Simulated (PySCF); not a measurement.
**Broadened absorption spectrum of C5H4OS**

Species: C5H4OS.
Numbering: `[O:1]=[CH:2][c:3]1[cH:4][cH:5][s:6][cH:7]1` (hydrogens: H8 on C2; H9 on C4; H10 on C5; H11 on C7)

Computed with PySCF 2.14.0, density-fitted response routines, TDDFT PBE0/def2-SVPD, vertical, gas phase, core orbitals frozen in the response. One conformer (not necessarily the lowest) at the GFN2-xTB geometry, without solvent, vibrations or thermal averaging. Torsions of this conformer, `[O:1]=[CH:2][c:3]1[cH:4][cH:5][s:6][cH:7]1`: O1–C2–C3–C4 180°.

Broadening: Gaussians 0.3 eV wide at half height, area fixed by f = 4.319×10⁻⁹ ∫ε dν̃. The width is an assumption, not a result. The curve ends short of the highest state used, and states not computed would add to its high-energy end.

(E (eV), ε (L mol⁻¹ cm⁻¹)): (3.29, 0), (3.41, 1), (3.54, 9), (3.67, 27), (3.79, 28), (3.92, 11), (4.04, 2), (4.17, 0), (4.30, 1), (4.42, 22), (4.55, 269), (4.67, 1103), (4.80, 1905), (4.93, 2007), (5.05, 6247), (5.18, 17163), (5.30, 17999), (5.43, 6972), (5.56, 953), (5.68, 60), (5.81, 2), (5.93, 39), (6.06, 802), (6.19, 6675)

(1) Locate the maxima and give the states behind the curve.

(2) Coming from long wavelengths, where does ε first pass 100 L mol⁻¹ cm⁻¹?

(3) On this curve, what absorbance would a 10⁻³ mol/L sample give at 266 nm over a 1 cm path?

(4) Does any computed singlet lie in the visible range?

Answers

(1) 332 nm (3.74 eV), ε about 31, made up of S1 (100%); 257 nm (4.82 eV), ε about 1900, made up of S2 (97%) (hardly more than a shoulder); 236 nm (5.25 eV), ε about 20000, made up of S3 (100%) (ε in L mol⁻¹ cm⁻¹; maxima over ε = 5, shares over 10%). At its high-energy end, 6.19 eV, the curve is still rising (ε about 6700, from S6). The states used: S1 3.74 eV (f 0.0003); S2 4.80 eV (f 0.021); S3 5.25 eV (f 0.219); S4 6.01 eV (f 0.0000); S5 6.25 eV (f 0.0025); S6 6.40 eV (f 0.272); S7 6.54 eV (f 0.0000); S8 6.79 eV (f 0.064).

(2) At about 276 nm (4.49 eV), 0.75 eV above S1.

(3) 266 nm is 4.661 eV, where ε is about 1000 L mol⁻¹ cm⁻¹, so A = ε c l ≈ 1 (Beer–Lambert, with the gas-phase spectrum and the assumed width).

(4) No computed singlet lies in the visible range (380 to 750 nm); the lowest, at 332 nm, stands 0.48 eV above its violet end (3.26 eV); a Tamm–Dancoff triplet lies at 386 nm, without intensity as long as spin–orbit coupling is left out.

Run time: the TDDFT PBE0/def2-SVPD run behind this (11 atoms in its input) took 20 s on one thread (processor not recorded).
